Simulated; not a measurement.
Correlation energies from several functionals, in hartree. Species: Mn2+ [Ar] 3d5; Cs4+ [Kr] 4d10 5s2 5p3. Method: non-relativistic Kohn-Sham, exchange-only PBE, spin-polarised, spherical densities, point nucleus; computed with a radial shooting solver on a logarithmic mesh with Libxc functionals. Every spin shell is full or empty, so the densities are truly spherical. Functionals are evaluated on that one density, not self-consistently.

[
 {"functional": "PW92", "Mn2+": "-1.9745", "Cs4+": "-5.0564"},
 {"functional": "VWN5", "Mn2+": "-1.9845", "Cs4+": "-5.0787"},
 {"functional": "Wigner", "Mn2+": "-1.1251", "Cs4+": "-2.6844"},
 {"functional": "Chachiyo", "Mn2+": "-1.9363", "Cs4+": "-4.9917"},
 {"functional": "PBEsol", "Mn2+": "-1.1555", "Cs4+": "-3.1768"},
 {"functional": "LYP", "Mn2+": "-1.0325", "Cs4+": "-2.6438"},
 {"functional": "P86", "Mn2+": "-1.1347", "Cs4+": "-3.1878"},
 {"functional": "AM05", "Mn2+": "-1.8118", "Cs4+": "-4.7209"},
 {"functional": "OP (B88)", "Mn2+": "-0.99629", "Cs4+": "-2.5657"},
 {"functional": "TPSS", "Mn2+": "-1.0068", "Cs4+": "-2.8081"},
 {"functional": "SCAN", "Mn2+": "-1.0008", "Cs4+": "-2.8053"},
 {"functional": "r2SCAN", "Mn2+": "-1.0077", "Cs4+": "-2.8231"},
 {"functional": "B95", "Mn2+": "-1.1899", "Cs4+": "-3.4698"},
 {"functional": "Tao-Mo", "Mn2+": "-0.94600", "Cs4+": "-2.7166"}
]

Of two timed runs behind this, the shorter needed 0.13 s of wall time and the longer 0.2 s, on one thread (processor not recorded).
